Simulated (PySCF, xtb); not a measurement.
In(H)(Cl)2(HOMe) (CH₅Cl₂InO), SMILES CO.[Cl][InH][Cl] (of its parts, which are bonded in the computed structure), neutral, multiplicity 1.

xtb with GFN2-xTB at its own geometry gives an orbital gap of 4.51 eV and a dipole moment of 4.12 D.

Geometry optimised at PBE0-D3(BJ)/def2-SVP. The def2 effective core potentials stand for the cores of In; spin–orbit coupling is left out.

**Question.** What does PBE/def2-TZVP run with PySCF give? (An estimate is asked for; the answer gives what the named calculation found.)

**Answer.** gap 5.05 eV (levels -7.08 and -2.02 eV), dipole 3.72 D.
